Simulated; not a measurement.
The polonium ion Po+, 83 electrons, occupied as [Hg] 6p(up 3, down 0) (the NIST ground configuration).

Calculated with a radial shooting solver on a logarithmic mesh with Libxc functionals: scalar-relativistic Kohn-Sham, PBE, spin-polarised, spherical densities, point nucleus.

Energy parts (hartree):
total: -22192.4351
kinetic: 25276.1915
electron-nucleus: -55528.9659
Hartree: 8462.9497
exchange-correlation: -402.6104

Orbitals (lengths in bohr, moments of r in powers of bohr):
1s up: occ. 1; eigenvalue (hartree) -3428.676; <r^4> 3.128e-07
1s down: occ. 1; eigenvalue (hartree) -3428.675; <r^4> 3.128e-07
2s up: occ. 1; eigenvalue (hartree) -619.0568; <r^4> 0.00004470
2s down: occ. 1; eigenvalue (hartree) -619.0561; <r^4> 0.00004470
2p up: occ. 3; eigenvalue (hartree) -527.9264; <r^4> 0.00003777
2p down: occ. 3; eigenvalue (hartree) -527.9251; <r^4> 0.00003777
3s up: occ. 1; eigenvalue (hartree) -150.4798; <r^4> 0.001597
3s down: occ. 1; eigenvalue (hartree) -150.4788; <r^4> 0.001597
3p up: occ. 3; eigenvalue (hartree) -124.5453; <r^4> 0.001805
3p down: occ. 3; eigenvalue (hartree) -124.5440; <r^4> 0.001805
3d up: occ. 5; eigenvalue (hartree) -98.94956; <r^4> 0.001386
3d down: occ. 5; eigenvalue (hartree) -98.94847; <r^4> 0.001386
4s up: occ. 1; eigenvalue (hartree) -35.23579; <r^4> 0.03428
4s down: occ. 1; eigenvalue (hartree) -35.23398; <r^4> 0.03427
4p up: occ. 3; eigenvalue (hartree) -26.74326; <r^4> 0.04633
4p down: occ. 3; eigenvalue (hartree) -26.74132; <r^4> 0.04632
4d up: occ. 5; eigenvalue (hartree) -17.17516; <r^4> 0.06128
4d down: occ. 5; eigenvalue (hartree) -17.17297; <r^4> 0.06126
4f up: occ. 7; eigenvalue (hartree) -6.67236; <r^4> 0.09148
4f down: occ. 7; eigenvalue (hartree) -6.66986; <r^4> 0.09142
5s up: occ. 1; eigenvalue (hartree) -6.62845; <r^4> 0.7672
5s down: occ. 1; eigenvalue (hartree) -6.62313; <r^4> 0.7663
5p up: occ. 3; eigenvalue (hartree) -4.21315; <r^4> 1.343
5p down: occ. 3; eigenvalue (hartree) -4.20783; <r^4> 1.333
5d up: occ. 5; eigenvalue (hartree) -1.53492; <r^4> 4.223
5d down: occ. 5; eigenvalue (hartree) -1.52071; <r^4> 4.001
6s up: occ. 1; eigenvalue (hartree) -0.94338; <r^4> 31.58
6s down: occ. 1; eigenvalue (hartree) -0.87559; <r^4> 30.70
6p up: occ. 3; eigenvalue (hartree) -0.50611; <r^4> 91.27
6p down: occ. 0; eigenvalue (hartree) -0.42812; <r^4> 98.33

The highest occupied level is 6p up at -13.772 eV. The density falls to 0.001 e/bohr^3 at r = 4.33 bohr.

The calculation behind this took 0.4 s of wall time on one thread (processor not recorded).
